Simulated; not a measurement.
Al+, configuration [Ne] 3s2 (the NIST ground configuration).

Calculated with a radial shooting solver on a logarithmic mesh with Libxc functionals: non-relativistic Kohn-Sham, PBE, spin-polarised, spherical densities, point nucleus.

Energy parts (eV):
| part | energy |
|---|---|
| total | -6585.506 |
| kinetic | 6575.221 |
| electron-nucleus | -15632.336 |
| Hartree | 2966.941 |
| exchange-correlation | -495.332 |

Orbitals (lengths in bohr, moments of r in powers of bohr; <r^-3> diverges for s and p1/2; r(90%) holds 90 % of the orbital's charge):
orbital	occ.	eigenvalue (eV)	<r>	r(90%)	<r^-3>	<1/r>
1s	2	-1516.172	0.1205	0.215	-	12.58
2s	2	-116.0560	0.6276	0.993	-	2.330
2p	6	-78.0340	0.6034	1.02	35.52	2.208
3s	2	-14.7848	2.381	3.59	-	0.5641
3p	0	-9.0649	2.905	4.47	1.938	0.4559

The highest occupied level is 3s at -14.785 eV. Virial ratio -V/T = 2.00156. The density falls to 0.001 e/bohr^3 at r = 3.89 bohr.

Run time: the calculation behind this took 0.1 s of wall time on one thread (processor not recorded).
